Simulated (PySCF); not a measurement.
PySCF input file for C3H12Si2, SMILES C([SiH3])CC[SiH3], CAM-B3LYP/def2-TZVP. Coordinates come from a ωB97X-D3(BJ)/def2-SVP optimisation. The values are those of a single conformer.

```python
import numpy as np
from pyscf import gto, scf, dft, lo
from pyscf.data import radii
from pyscf.prop.polarizability import rks as pol

mol = gto.M(
    atom='''
    Si    2.06447348   -0.18102233   -0.59989941
    C     0.99572681    0.82383562    0.59038375
    C     0.00000000   -0.00000000    1.42277161
    C    -0.99572681   -0.82383563    0.59038374
    Si   -2.06447348    0.18102233   -0.59989940
    H     2.68814947   -1.33015137    0.12566590
    H     3.14948670    0.67915251   -1.15905439
    H     1.27117209   -0.72798889   -1.74026957
    H     1.68067925    1.36704880    1.26427556
    H     0.47153592    1.60411806    0.00949844
    H    -0.56338251    0.67765129    2.08785840
    H     0.56338251   -0.67765130    2.08785840
    H    -0.47153593   -1.60411806    0.00949844
    H    -1.68067926   -1.36704880    1.26427555
    H    -3.14948670   -0.67915251   -1.15905439
    H    -2.68814947    1.33015137    0.12566591
    H    -1.27117208    0.72798890   -1.74026956
    ''',
    basis='def2-TZVP',
    charge=0,
    spin=0,
    symmetry=True,
    max_memory=1600,
    verbose=4,
)
mf = dft.RKS(mol, xc='cam-b3lyp').density_fit(auxbasis='def2-universal-jkfit')
mf.grids.level = 3
mf.conv_tol = 1e-10
mf.max_cycle = 100
mf.kernel()
mf.analyze()

# [left out here: the lines that compute and print the populations, bond orders and multipoles]
```

It prints:

```
PySCF version 2.14.0

[INPUT] verbose = 4
[INPUT] num. atoms = 17
[INPUT] num. electrons = 58
[INPUT] charge = 0
[INPUT] spin (= nelec alpha-beta = 2S) = 0
[INPUT] symmetry True subgroup None
[INPUT] Mole.unit = angstrom
[INPUT] Symbol           X                Y                Z      unit          X                Y                Z       unit  Magmom
[INPUT]  1 Si     2.064473480000  -0.181022330000  -0.599899410000 AA    3.901289468628  -0.342082626131  -1.133645587188 Bohr   0.0
[INPUT]  2 C      0.995726810000   0.823835620000   0.590383750000 AA    1.881650965787   1.556823693461   1.115663595894 Bohr   0.0
[INPUT]  3 C      0.000000000000   0.000000000000   1.422771610000 AA    0.000000000000   0.000000000000   2.688648680706 Bohr   0.0
[INPUT]  4 C     -0.995726810000  -0.823835630000   0.590383740000 AA   -1.881650965787  -1.556823712359   1.115663576996 Bohr   0.0
[INPUT]  5 Si    -2.064473480000   0.181022330000  -0.599899400000 AA   -3.901289468628   0.342082626131  -1.133645568291 Bohr   0.0
[INPUT]  6 H      2.688149470000  -1.330151370000   0.125665900000 AA    5.079866280195  -2.513621793515   0.237474134197 Bohr   0.0
[INPUT]  7 H      3.149486700000   0.679152510000  -1.159054390000 AA    5.951667295960   1.283412240711  -2.190295360575 Bohr   0.0
[INPUT]  8 H      1.271172090000  -0.727988890000  -1.740269570000 AA    2.402167107291  -1.375699623826  -3.288632870215 Bohr   0.0
[INPUT]  9 H      1.680679250000   1.367048800000   1.264275560000 AA    3.176023485739   2.583347830915   2.389134554381 Bohr   0.0
[INPUT] 10 H      0.471535920000   1.604118060000   0.009498440000 AA    0.891073746695   3.031343804869   0.017949450211 Bohr   0.0
[INPUT] 11 H     -0.563382510000   0.677651290000   2.087858400000 AA   -1.064638647270   1.280575346058   3.945480562873 Bohr   0.0
[INPUT] 12 H      0.563382510000  -0.677651300000   2.087858400000 AA    1.064638647270  -1.280575364955   3.945480562873 Bohr   0.0
[INPUT] 13 H     -0.471535930000  -1.604118060000   0.009498440000 AA   -0.891073765592  -3.031343804869   0.017949450211 Bohr   0.0
[INPUT] 14 H     -1.680679260000  -1.367048800000   1.264275550000 AA   -3.176023504637  -2.583347830915   2.389134535484 Bohr   0.0
[INPUT] 15 H     -3.149486700000  -0.679152510000  -1.159054390000 AA   -5.951667295960  -1.283412240711  -2.190295360575 Bohr   0.0
[INPUT] 16 H     -2.688149470000   1.330151370000   0.125665910000 AA   -5.079866280195   2.513621793515   0.237474153094 Bohr   0.0
[INPUT] 17 H     -1.271172080000   0.727988900000  -1.740269560000 AA   -2.402167088394   1.375699642723  -3.288632851317 Bohr   0.0

nuclear repulsion = 290.725413826467
point group symmetry = C2
symmetry origin: [-3.25814839e-10 -1.95488911e-09 -1.62907425e-09]
symmetry axis x: [ 1.00000000e+00  2.54846252e-10 -2.19805024e-09]
symmetry axis y: [-2.54846256e-10  1.00000000e+00 -1.55528690e-09]
symmetry axis z: [2.19805024e-09 1.55528702e-09 1.00000000e+00]
num. orbitals of irrep A = 121
num. orbitals of irrep B = 118
number of shells = 107
number of NR pGTOs = 360
number of NR cGTOs = 239
basis = def2-TZVP
ecp = {}


[settings echo left out]
init E= -700.467169615255
HOMO (B) = -0.327881024708578  LUMO (A) = 0.00434259103684553  gap/eV = 9.04027
cycle= 1 E= -700.484178192375  delta_E= -0.017  |g|= 0.319  |ddm|= 2.76
HOMO (B) = -0.332859059810904  LUMO (A) = 0.0562978741625777  gap/eV = 10.58950
cycle= 2 E= -700.494001962445  delta_E= -0.00982  |g|= 0.259  |ddm|= 0.388
HOMO (B) = -0.364930922077363  LUMO (A) = 0.0487270603503269  gap/eV = 11.25621
cycle= 3 E= -700.509910080732  delta_E= -0.0159  |g|= 0.0427  |ddm|= 0.199
HOMO (B) = -0.358099753874441  LUMO (A) = 0.0514614639292645  gap/eV = 11.14473
cycle= 4 E= -700.510408393934  delta_E= -0.000498  |g|= 0.0123  |ddm|= 0.0443
HOMO (B) = -0.359473490659809  LUMO (A) = 0.050962750672781  gap/eV = 11.16854
cycle= 5 E= -700.510438022699  delta_E= -2.96e-05  |g|= 0.00183  |ddm|= 0.0103
HOMO (B) = -0.359456563039892  LUMO (A) = 0.0509909603936265  gap/eV = 11.16885
cycle= 6 E= -700.510438878325  delta_E= -8.56e-07  |g|= 0.00081  |ddm|= 0.00197
HOMO (B) = -0.359440377412362  LUMO (A) = 0.0510044176846378  gap/eV = 11.16877
cycle= 7 E= -700.510439038421  delta_E= -1.6e-07  |g|= 0.00012  |ddm|= 0.000702
HOMO (B) = -0.359439255601192  LUMO (A) = 0.0510021745331102  gap/eV = 11.16868
cycle= 8 E= -700.510439044491  delta_E= -6.07e-09  |g|= 2.78e-05  |ddm|= 0.000246
HOMO (B) = -0.359438699225642  LUMO (A) = 0.0510027206945907  gap/eV = 11.16868
cycle= 9 E= -700.510439044852  delta_E= -3.61e-10  |g|= 5.34e-06  |ddm|= 5.61e-05
HOMO (B) = -0.359438943664109  LUMO (A) = 0.0510025678828185  gap/eV = 11.16868
cycle= 10 E= -700.510439044865  delta_E= -1.32e-11  |g|= 1.01e-06  |ddm|= 1.2e-05
HOMO (B) = -0.359438946864284  LUMO (A) = 0.0510025544100827  gap/eV = 11.16868
Extra cycle  E= -700.510439044868  delta_E= -2.84e-12  |g|= 4.86e-07  |ddm|= 2.36e-06
converged SCF energy = -700.510439044868
**** SCF Summaries ****
[...]
pop of  2 C 4dx2-y2       0.00013
pop of  2 C 4f-3          0.00004
pop of  2 C 4f-2          0.00139
pop of  2 C 4f-1          0.00005
pop of  2 C 4f+0          0.00005
pop of  2 C 4f+1          0.00004
pop of  2 C 4f+2          0.00006
pop of  2 C 4f+3          0.00008
pop of  3 C 1s            1.99989
pop of  3 C 2s            1.04868
pop of  3 C 3s            0.00120
pop of  3 C 4s            0.00184
pop of  3 C 5s            0.00016
pop of  3 C 2px           1.10859
pop of  3 C 2py           1.12903
pop of  3 C 2pz           1.12902
pop of  3 C 3px           0.00135
pop of  3 C 3py           0.00171
pop of  3 C 3pz           0.00152
pop of  3 C 4px           0.00062
pop of  3 C 4py           0.00023
pop of  3 C 4pz           0.00044
pop of  3 C 3dxy          0.00115
pop of  3 C 3dyz          0.00139
pop of  3 C 3dz^2         0.00021
pop of  3 C 3dxz          0.00132
pop of  3 C 3dx2-y2       0.00025
pop of  3 C 4dxy          0.00029
pop of  3 C 4dyz          0.00031
pop of  3 C 4dz^2         0.00023
pop of  3 C 4dxz          0.00031
pop of  3 C 4dx2-y2       0.00023
pop of  3 C 4f-3          0.00004
pop of  3 C 4f-2          0.00162
pop of  3 C 4f-1          0.00002
pop of  3 C 4f+0          0.00006
pop of  3 C 4f+1          0.00010
pop of  3 C 4f+2          0.00009
pop of  3 C 4f+3          0.00007
pop of  4 Si 1s           1.99999
pop of  4 Si 2s           1.99963
pop of  4 Si 3s           1.06479
pop of  4 Si 4s           0.00286
pop of  4 Si 5s           0.00023
pop of  4 Si 2px          1.99983
pop of  4 Si 2py          1.99983
pop of  4 Si 2pz          1.99983
pop of  4 Si 3px          0.78856
pop of  4 Si 3py          0.79421
pop of  4 Si 3pz          0.78475
pop of  4 Si 4px          0.00647
pop of  4 Si 4py          0.00726
pop of  4 Si 4pz          0.00788
pop of  4 Si 5px          0.00100
pop of  4 Si 5py          0.00082
pop of  4 Si 5pz          0.00086
pop of  4 Si 6px          0.00009
pop of  4 Si 6py          0.00008
pop of  4 Si 6pz          0.00009
pop of  4 Si 3dxy         0.00825
pop of  4 Si 3dyz         0.00786
pop of  4 Si 3dz^2        0.00195
pop of  4 Si 3dxz         0.00807
pop of  4 Si 3dx2-y2      0.00173
pop of  4 Si 4dxy         0.00221
pop of  4 Si 4dyz         0.00175
pop of  4 Si 4dz^2        0.00099
pop of  4 Si 4dxz         0.00205
pop of  4 Si 4dx2-y2      0.00063
pop of  4 Si 4f-3         0.00014
pop of  4 Si 4f-2         0.00125
pop of  4 Si 4f-1         0.00009
pop of  4 Si 4f+0         0.00013
pop of  4 Si 4f+1         0.00032
pop of  4 Si 4f+2         0.00014
pop of  4 Si 4f+3         0.00017
pop of  5 H 1s            1.10071
pop of  5 H 2s            0.00207
pop of  5 H 3s            0.00058
pop of  5 H 2px           0.00069
pop of  5 H 2py           0.00227
pop of  5 H 2pz           0.00095
pop of  6 H 1s            1.09403
pop of  6 H 2s            0.00235
pop of  6 H 3s            0.00046
pop of  6 H 2px           0.00199
pop of  6 H 2py           0.00129
pop of  6 H 2pz           0.00055
pop of  7 H 1s            1.09978
pop of  7 H 2s            0.00197
pop of  7 H 3s            0.00059
pop of  7 H 2px           0.00111
pop of  7 H 2py           0.00052
pop of  7 H 2pz           0.00233
pop of  8 H 1s            0.87684
pop of  8 H 2s            0.00347
pop of  8 H 3s            0.00215
pop of  8 H 2px           0.00027
pop of  8 H 2py           0.00024
pop of  8 H 2pz           0.00029
pop of  9 H 1s            0.88271
pop of  9 H 2s            0.00324
pop of  9 H 3s            0.00206
pop of  9 H 2px           0.00016
pop of  9 H 2py           0.00047
pop of  9 H 2pz           0.00023
pop of  10 H 1s           0.89360
pop of  10 H 2s           0.00334
pop of  10 H 3s           0.00226
pop of  10 H 2px          0.00021
pop of  10 H 2py          0.00032
pop of  10 H 2pz          0.00033
pop of  11 H 1s           0.89360
pop of  11 H 2s           0.00334
pop of  11 H 3s           0.00226
pop of  11 H 2px          0.00021
pop of  11 H 2py          0.00032
pop of  11 H 2pz          0.00033
pop of  12 H 1s           0.88271
pop of  12 H 2s           0.00324
pop of  12 H 3s           0.00206
pop of  12 H 2px          0.00016
pop of  12 H 2py          0.00047
pop of  12 H 2pz          0.00023
pop of  13 H 1s           0.87684
pop of  13 H 2s           0.00347
pop of  13 H 3s           0.00215
pop of  13 H 2px          0.00027
pop of  13 H 2py          0.00024
pop of  13 H 2pz          0.00029
pop of  14 H 1s           1.09403
pop of  14 H 2s           0.00235
pop of  14 H 3s           0.00046
pop of  14 H 2px          0.00199
pop of  14 H 2py          0.00129
pop of  14 H 2pz          0.00055
pop of  15 H 1s           1.10071
pop of  15 H 2s           0.00207
pop of  15 H 3s           0.00058
pop of  15 H 2px          0.00069
pop of  15 H 2py          0.00227
pop of  15 H 2pz          0.00095
pop of  16 H 1s           1.09978
pop of  16 H 2s           0.00197
pop of  16 H 3s           0.00059
pop of  16 H 2px          0.00111
pop of  16 H 2py          0.00052
pop of  16 H 2pz          0.00233
 [note: PySCF takes these on meta-Lowdin orbitals]
 ** Mulliken atomic charges  **
charge of    0Si =      0.50322
charge of    1C =     -0.43196
charge of    2C =     -0.16964
charge of    3C =     -0.43196
charge of    4Si =      0.50322
charge of    5H =     -0.10727
charge of    6H =     -0.10067
charge of    7H =     -0.10630
charge of    8H =      0.11674
charge of    9H =      0.11112
charge of   10H =      0.09993
charge of   11H =      0.09993
charge of   12H =      0.11112
charge of   13H =      0.11674
charge of   14H =     -0.10067
charge of   15H =     -0.10727
charge of   16H =     -0.10630
Dipole moment(X, Y, Z, Debye): -0.00000,  0.00000,  0.99753
Mulliken charges [ 0.2219 -0.3498 -0.1988 -0.3498  0.2219 -0.0532 -0.0509 -0.0493  0.1285
  0.1344  0.1178  0.1178  0.1344  0.1285 -0.0509 -0.0532 -0.0493] spin [0. 0. 0. 0. 0. 0. 0. 0. 0. 0. 0. 0. 0. 0. 0. 0. 0.]
lowdin charges [ 0.2628 -0.4118 -0.3049 -0.4118  0.2628 -0.0413 -0.0414 -0.0409  0.1446
  0.1437  0.1366  0.1366  0.1437  0.1446 -0.0414 -0.0413 -0.0409] spin [0. 0. 0. 0. 0. 0. 0. 0. 0. 0. 0. 0. 0. 0. 0. 0. 0.]
meta_lowdin charges [ 0.5032 -0.432  -0.1696 -0.432   0.5032 -0.1073 -0.1007 -0.1063  0.1167
  0.1111  0.0999  0.0999  0.1111  0.1167 -0.1007 -0.1073 -0.1063] spin [0. 0. 0. 0. 0. 0. 0. 0. 0. 0. 0. 0. 0. 0. 0. 0. 0.]
IAO charges [ 0.6444 -0.5379 -0.2279 -0.5379  0.6444 -0.1377 -0.1293 -0.137   0.1451
  0.1377  0.1285  0.1285  0.1377  0.1451 -0.1293 -0.1377 -0.137 ] spin [0. 0. 0. 0. 0. 0. 0. 0. 0. 0. 0. 0. 0. 0. 0. 0. 0.]
bond order Si1-C2: Mayer 0.980, Wiberg (Lowdin) 1.166
bond order Si1-C3: Mayer 0.010, Wiberg (Lowdin) 0.151
bond order C2-C3: Mayer 0.938, Wiberg (Lowdin) 1.245
bond order C2-C4: Mayer -0.011, Wiberg (Lowdin) 0.134
bond order C3-C4: Mayer 0.938, Wiberg (Lowdin) 1.245
bond order C3-Si5: Mayer 0.010, Wiberg (Lowdin) 0.151
bond order C4-Si5: Mayer 0.980, Wiberg (Lowdin) 1.166
bond order Si1-H6: Mayer 0.960, Wiberg (Lowdin) 0.953
bond order Si1-H7: Mayer 0.967, Wiberg (Lowdin) 0.954
bond order Si1-H8: Mayer 0.959, Wiberg (Lowdin) 0.951
bond order C2-H9: Mayer 0.954, Wiberg (Lowdin) 0.842
bond order C2-H10: Mayer 0.950, Wiberg (Lowdin) 0.839
bond order C3-H11: Mayer 0.975, Wiberg (Lowdin) 0.846
bond order C3-H12: Mayer 0.975, Wiberg (Lowdin) 0.846
bond order C4-H13: Mayer 0.950, Wiberg (Lowdin) 0.839
bond order C4-H14: Mayer 0.954, Wiberg (Lowdin) 0.842
bond order Si5-H15: Mayer 0.967, Wiberg (Lowdin) 0.954
bond order Si5-H16: Mayer 0.960, Wiberg (Lowdin) 0.953
bond order Si5-H17: Mayer 0.959, Wiberg (Lowdin) 0.951
dipole / D [-0.      0.      0.9975] traceless quadrupole (Buckingham) / D A [[-3.0202  2.0478  0.    ]
 [ 2.0478  1.8381 -0.    ]
 [ 0.     -0.      1.1821]]
ESP charges [ 0.2299 -0.139  -0.1379 -0.139   0.2299 -0.0731 -0.0829 -0.0655  0.0705
  0.0657  0.0634  0.0634  0.0657  0.0705 -0.0829 -0.0731 -0.0655]
Isotropic polarizability 89.3116980592
Polarizability anisotropy 16.66677619
```

The run converged.
